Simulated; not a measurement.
CH3BrClFSi, SMILES `C[Si](F)(Cl)Br`, relaxed with RKS PBE0-D4/def2-TZVP from a PBE-D4/def2-SVP geometry. The force threshold is 0.005 eV/Å; the program also tests the step.

Total charge 0; spin multiplicity 1.

Start:

```xyz
8

C     0.901    0.516    0.164
Si   -0.729   -0.342   -0.061
F    -1.686   -0.084    1.235
Cl   -1.740    0.381   -1.710
Br   -0.457   -2.541   -0.260
H     0.748    1.608    0.271
H     1.409    0.132    1.072
H     1.554    0.331   -0.711
```

```csv
step,energy (eV),largest force (eV/Å),largest move (Å)
1,-94237.6727,1.169,0.000
2,-94237.7254,0.706,0.036
3,-94237.7382,0.123,0.024
4,-94237.7388,0.018,0.010
5,-94237.7388,0.006,0.003
6,-94237.7388,0.002,0.001
```

End:

```xyz
8

C     0.893    0.512    0.164
Si   -0.721   -0.338   -0.058
F    -1.650   -0.085    1.203
Cl   -1.717    0.370   -1.685
Br   -0.470   -2.516   -0.254
H     0.734    1.587    0.274
H     1.395    0.133    1.057
H     1.535    0.338   -0.701
```

It took 30 s on 4 threads of a server CPU on a shared host, with 0.65 GiB of host memory at the peak.
